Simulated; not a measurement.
Ag10+, configuration [Ar] 3d10 4s2 4p5 4d2 (not the ground configuration). Calculated with a radial shooting solver on a logarithmic mesh with Libxc functionals: scalar-relativistic Kohn-Sham, PBEsol, spin-polarised, spherical densities, finite nucleus; open shells are filled with parallel spins first (spin-orbit coupling, left out, can overturn this in heavy ions); Fermi nuclear charge, rms radius 4.5454 fm.

Radial electron density D(r) = 4 pi r^2 rho(r):

| r (bohr) | D(r) (e/bohr) | spin D(r) |
|---|---|---|
| 0.001384 | 2.211 | -0.0000514 |
| 0.001787 | 3.443 | -0.0000777 |
| 0.002309 | 5.302 | -0.000114 |
| 0.002958 | 7.947 | -0.000157 |
| 0.003821 | 11.85 | -0.000198 |
| 0.004936 | 17.26 | -0.000199 |
| 0.006377 | 24.38 | -0.0000544 |
| 0.008237 | 33.13 | 0.000489 |
| 0.01064 | 42.83 | 0.00201 |
| 0.01363 | 51.73 | 0.00556 |
| 0.01761 | 58.29 | 0.0136 |
| 0.02275 | 60.15 | 0.0300 |
| 0.02939 | 57.11 | 0.0600 |
| 0.03796 | 52.58 | 0.108 |
| 0.04904 | 52.78 | 0.171 |
| 0.06284 | 61.08 | 0.232 |
| 0.08118 | 72.81 | 0.269 |
| 0.1049 | 75.11 | 0.297 |
| 0.1355 | 63.00 | 0.425 |
| 0.175 | 50.84 | 0.774 |
| 0.226 | 54.03 | 1.14 |
| 0.292 | 60.69 | 0.947 |
| 0.3741 | 49.46 | 0.195 |
| 0.4833 | 26.84 | 0.189 |
| 0.6243 | 15.62 | 1.98 |
| 0.8064 | 14.56 | 3.88 |
| 1.042 | 10.20 | 3.47 |
| 1.346 | 3.722 | 1.56 |
| 1.724 | 0.6879 | 0.362 |
| 2.228 | 0.05280 | 0.0356 |
| 2.877 | 0.001471 | 0.00121 |

D(r) has 3 maxima, at r = 0.0219, 0.0960, 0.290 bohr, and minima at 0.0431, 0.188 bohr, inside which lie 2.01, 11.11 electrons.

The run behind this took 0.23 s of wall time on one thread (processor not recorded).
